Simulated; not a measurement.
Correlation energies from several functionals, in hartree. Species: Hs+ [Rn] 5f14 6d5 7s2; P4+ [Ne] 3s1; Li2+ 1s1; Ca [Ar] 4s2. All-electron calculation, non-relativistic Kohn-Sham, PBE, spin-polarised, spherical densities, point nucleus. Program: a radial shooting solver on a logarithmic mesh with Libxc functionals. Every spin shell is full or empty, so the densities are truly spherical. Functionals are evaluated on that one density, not self-consistently.

[
 {"functional": "PW92", "Hs+": "-11.620", "P4+": "-0.93642", "Li2+": "-0.034134", "Ca": "-1.5764"},
 {"functional": "VWN5", "Hs+": "-11.665", "P4+": "-0.94122", "Li2+": "-0.034070", "Ca": "-1.5834"},
 {"functional": "Wigner", "Hs+": "-5.7294", "P4+": "-0.55047", "Li2+": "0", "Ca": "-1.0191"},
 {"functional": "Chachiyo", "Hs+": "-11.501", "P4+": "-0.92096", "Li2+": "-0.033793", "Ca": "-1.5489"},
 {"functional": "P86", "Hs+": "-7.8576", "P4+": "-0.46394", "Li2+": "0.0044700", "Ca": "-0.88923"},
 {"functional": "revTPSS", "Hs+": "-7.0665", "P4+": "-0.41771", "Li2+": "0", "Ca": "-0.79925"},
 {"functional": "r2SCAN", "Hs+": "-7.0939", "P4+": "-0.40933", "Li2+": "0", "Ca": "-0.78040"},
 {"functional": "Tao-Mo", "Hs+": "-6.8995", "P4+": "-0.36944", "Li2+": "0", "Ca": "-0.71722"}
]

Cost: 4 timed runs behind this took 0.06 to 0.32 s of wall time each, on one thread (processor not recorded).
